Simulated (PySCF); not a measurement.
**Tl(CH3)3 at several levels of theory**

Computed with PySCF 2.14.0 (density fitting, no spin-orbit coupling) at the geometry relaxed with r2SCAN:

```xyz
13
Tl(CH3)3 (singlet)
Tl    0.0000    0.0000   -0.6228
C     2.2472    0.0000   -0.6382
H     2.5851    0.0000   -1.6865
H     2.6320    0.9012   -0.1399
H     2.6320   -0.9011   -0.1399
C    -1.1236    1.9461   -0.6382
H    -1.2926    2.2387   -1.6865
H    -2.0964    1.8288   -0.1399
H    -0.5356    2.7299   -0.1399
C    -1.1236   -1.9461   -0.6382
H    -1.2925   -2.2388   -1.6865
H    -0.5356   -2.7299   -0.1399
H    -2.0964   -1.8288   -0.1399
```

| level | basis | state | HOMO (eV) | gap (eV) | charge on Tl1 (e) | dipole about the centre of mass (D) | largest force component (eV/Å) |
| --- | --- | --- | --- | --- | --- | --- | --- |
| r2SCAN | Tl def2-SVP with ECP60, C def2-SVP, H def2-SVP | singlet | -5.80 | 4.55 | 0.46 | 0.07 | 0.03 |
| BP86 | the same | singlet | -5.67 | 4.11 | 0.38 | 0.07 | 0.26 |
| revPBE | the same | singlet | -5.52 | 4.11 | 0.40 | 0.07 | 0.25 |
| wB97X | the same | singlet | -8.92 | 9.89 | 0.49 | 0.07 | 0.40 |
| r2SCAN | Tl def2-TZVP with ECP60, C def2-TZVP, H def2-TZVP | singlet | -5.85 | 4.53 | 0.75 | 0.05 | 0.30 |
| r2SCAN | Tl x2c-SVPall, C x2c-SVPall, H x2c-SVPall | singlet | -5.82 | 4.57 | 0.64 | 0.08 | 0.18 |

Charges are Mulliken's, which hang on the basis. The relaxation used the grid (50, 194), these runs (75, 302) or, all-electron (x2c bases, spin-free X2C Hamiltonian), (99, 590).

Task: What does PBE with Tl def2-SVP with ECP60, C def2-SVP, H def2-SVP give here?

Result: state singlet, HOMO (eV) -5.58, gap (eV) 4.06, charge on Tl1 (e) 0.38, dipole about the centre of mass (D) 0.07, largest force component (eV/Å) 0.23. Time: 7.3 s on 2 threads of Arm Neoverse V1, with other jobs on the host, from an already converged density.

In the first row's basis the gap widens with exact exchange: 4.1 to 4.5 eV for PBE, revPBE, BP86, r2SCAN (none); 9.9 eV for wB97X (rising or full at long range).

No frequency check is given that shows the relaxed geometry to be a minimum.
